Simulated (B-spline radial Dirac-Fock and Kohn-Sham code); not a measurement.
**Po⁴⁺: eigenvalues, ΔSCF and the reference**

System: the Po⁴⁺ ion in the configuration [Xe] 4f14 5d10 6s1 6p1 (an excited configuration).

The density-functional columns are spherical, spin-unpolarised Dirac-Kohn-Sham results without Breit or QED terms: −ε is minus the orbital energy of the initial state and ΔSCF the difference of two total energies. The reference in the last column comes from Dirac-Fock energy differences between relaxed states, corrected for Breit and QED terms. All numbers are from a B-spline atomic structure program, in eV; a selection of levels is shown. The Kohn-Sham columns are given as differences from the reference. For the 1s level of heavy atoms much of the gap between ΔSCF and the reference is the Breit and QED part, -536.4 eV here; for other levels the error of the functional can be larger.

```csv
level,LDA −ε − DF,LDA ΔSCF − DF,Dirac-Fock
K,-141.3,+527.0,93148.0
L1,-178.2,-51.0,16987.1
L2,-118.3,+46.5,16291.0
L3,-143.8,-9.0,13862.9
M1,-102.9,-63.5,4214.1
M2,-81.8,-39.4,3902.4
M3,-81.9,-44.3,3351.4
M4,-58.7,-13.6,2848.1
M5,-60.7,-17.3,2733.6
N1,-59.6,-40.6,1047.7
N2,-50.5,-31.6,911.3
N3,-49.8,-32.0,773.5
N4,-36.4,-18.7,552.0
N5,-36.3,-18.9,526.3
N6,-16.7,+0.5,235.8
N7,-17.0,+0.1,230.1
O2,-16.6,-6.1,185.5
O3,-17.0,-7.1,158.4
O4,-7.5,+1.3,84.79
O5,-7.5,+1.0,81.28
P1,-3.5,+2.3,58.88
"P2,3",-3.1,+1.8,44.05
```

Values without a named source are computed, but for edge energies of neutral atoms, which are taken from tables.
